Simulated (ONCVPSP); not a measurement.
**Pu ONCV: all-electron and pseudo phase curves**

ONCVPSP 4.0.1 input, shortened (lines: element, Z, core and valence counts, functional; n l f; lmax; l rc ep ncon nbas qcut; lloc lpopt rc5 dvloc0; l nproj debl; icmod fcfact rcfact), PBEsol, scalar-relativistic:

```
  Pu 94.00   13    5  -116133      upf
    1    0    2.00
    2    0    2.00
    2    1    6.00
    3    0    2.00
    3    1    6.00
    3    2   10.00
    4    0    2.00
    4    1    6.00
    4    2   10.00
    4    3   14.00
    5    0    2.00
    5    1    6.00
    5    2   10.00
    5    3    6.00
    6    0    2.00
    6    1    6.00
    7    0    1.75
    7    1    0.25
    3
    0    2.45    0.00    3    7    4.00
    1    3.50    0.00    4    9    3.20
    2    3.50    0.15    4    7    3.10
    3    1.85    0.00    3    8    7.80
    4    4    1.50    4.00
    0    2    4.00
    1    2    2.80
    2    3    3.30
    3    2    3.50
    0    0.00    0.00
```

In the d channel the program set the typed energies aside and used -0.060, 3.240, 6.540 Ha.

The phase is arctan(r·R′/R) of the radial function R(r), unwrapped; energies in Ha, scanned from -3 to 5 Ha. A pole is an energy at which the radial function vanishes at the test radius. The pseudo phase is shifted by a multiple of π to meet the all-electron one at the reference energy, and phase errors are pseudo minus all-electron; the curves can meet again beyond the range given. Levels narrower than the energy grid can be missing from the lists of poles.

```
channel  radius (bohr)  reference energy (Ha)  poles, all-electron      poles, pseudo  unbroken range about the reference energy with phases within 0.05 rad  phase error 1 Ha above the reference energy (rad)
      s           2.48                  -0.15          -1.69, 2.72  -1.69, 2.41, 4.47                                                              below 2.7                                             -0.006
      p           3.55                  -0.04    -0.81, 1.15, 4.03  -0.81, 1.10, 2.02                                                              below 1.4                                             -0.007
      d           3.55                  -0.06           0.21, 2.15  -1.44, 0.85, 4.58                                                            -0.1 to 0.0                                             +1.815
      f           1.87                  -0.09                 0.41               0.41                                                        the whole range                                             +0.002
```

Note: ghosts flagged at negative energy: d at -50.4 eV; GHOST(+) flagged for d at 191.8 eV. A true bound ghost makes a file unfit for plane-wave use.

Phases in the s channel:

```csv
E (Ha),all-electron,pseudo
-2.98,1.307,1.307
-2.76,1.277,1.277
-2.54,1.229,1.229
-2.32,1.132,1.132
-2.10,0.778,0.777
-1.88,-1.147,-1.147
-1.66,-1.598,-1.598
-1.44,-1.718,-1.719
-1.22,-1.790,-1.791
-1.00,-1.854,-1.854
-0.78,-1.925,-1.926
-0.56,-2.019,-2.019
-0.34,-2.160,-2.160
-0.12,-2.403,-2.403
0.10,-2.849,-2.849
0.32,-3.483,-3.486
0.54,-3.966,-3.971
0.76,-4.230,-4.235
0.98,-4.378,-4.384
1.20,-4.471,-4.478
1.42,-4.534,-4.543
1.64,-4.580,-4.591
1.86,-4.617,-4.630
2.08,-4.646,-4.665
2.30,-4.671,-4.697
2.52,-4.694,-4.730
2.74,-4.714,-4.771
2.96,-4.734,-4.836
3.18,-4.753,-4.998
3.40,-4.773,-6.444
3.62,-4.795,-7.596
3.84,-4.819,-7.737
4.06,-4.848,-7.795
4.28,-4.883,-7.830
4.50,-4.932,-7.857
4.72,-5.003,-7.880
4.94,-5.122,-7.902
```

The phases are scanned on a grid, which can step over a narrow ghost, so a range of agreement may be shorter than given.

Time and hardware: the ONCVPSP run behind this needed 6.3 s of wall time on one thread (processor not recorded).
